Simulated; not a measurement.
Reactions of CH7BSeSi, SMILES `B[Se][SiH2]C`.

Calculated with an electronic-structure code (gas phase, PBE0-D4/def2-TZVP geometries, no zero-point term in ΔE). CCSD(T)/CBS is the MP2 limit (def2-TZVPP, def2-QZVPP) plus CCSD(T) − MP2 in def2-TZVPP, frozen cores. This one scheme is used for every species. DFT in def2-TZVPP. For Ga, Ge, Se outer-core shells are correlated without core-valence functions, which leaves a few kJ/mol of doubt a bond. Scalar relativity is left out up to krypton. One conformer a species, not always the lowest. Close contacts that the SMILES don't draw, and that count in the energies: H···Si 1.62 Å in `C[SiH2]C1[SiH2][SiH2]1`.

```csv
reaction,ωB97M-V (kcal/mol),MP2/CBS(def2) (kcal/mol)
`B[Se][SiH2]C` + `FC[SiH3]` → `B[Se][SiH2]F` + `CC[SiH3]`,-44.3,-48.4
`B[Se][SiH2]C` → `B[SeH]` + `C[SiH]`,69.1,77.0
`B[Se][SiH2]C` + `CC` → `CC[Se][SiH2]C` + BH₃,33.4,33.3
`B[Se][SiH2]C` + `C#N` → `C[SiH2][Se]C#N` + BH₃,28.4,29.3
`B[Se][SiH2]C` + `C1[SiH2][SiH2]1` → `C[SiH2]C1[SiH2][SiH2]1` + `B[SeH]`,15.8,19.8
`B[Se][SiH2]C` + `[NH2][ZnH]` → `C[SiH2][NH][ZnH]` + `B[SeH]`,-1.8,-0.1
`B[Se][SiH2]C` + `[BH2][GaH2]` → `[BH2][GaH][SiH2]C` + `B[SeH]`,11.0,12.8
`B[Se][SiH2]C` + `[NH2][GeH3]` → `C[SiH2][NH][GeH3]` + `B[SeH]`,-0.1,1.4
`B[Se][SiH2]C` + `C[SeH]` → `C[SiH2][Se][Se]C` + BH₃,17.5,17.0
`B[Se][SiH2]C` + `CCO` → `B[Se]C(C)O` + `C[SiH3]`,20.4,21.1
```

Question: Give the CCSD(T)/CBS values in the same order. (Estimate.)

Answer: the program gave: -46.1, 71.1, 33.5, 29.9, 18.4, -1.2, 10.5, 0.4, 17.8, 20.6 kcal/mol.

Largest T1 diagnostic: 0.016, for `[NH2][ZnH]`.

Wall times of runs on species here (3 to 15 atoms): PBE0-D4/def2-TZVPP single point (24 runs), 0.3 to 8.5 s each on 2 to 4 threads, plus one NVIDIA H100 GPU for 3 of the runs; CCSD(T)/def2-QZVPP single point (5 runs), 3.6 s to 4.8 min each on 2 threads. They ran on various AMD EPYC, Arm Neoverse and Intel Xeon processors (where recorded). Some hosts and some GPUs were shared, so the times are rough. The program was a development build.
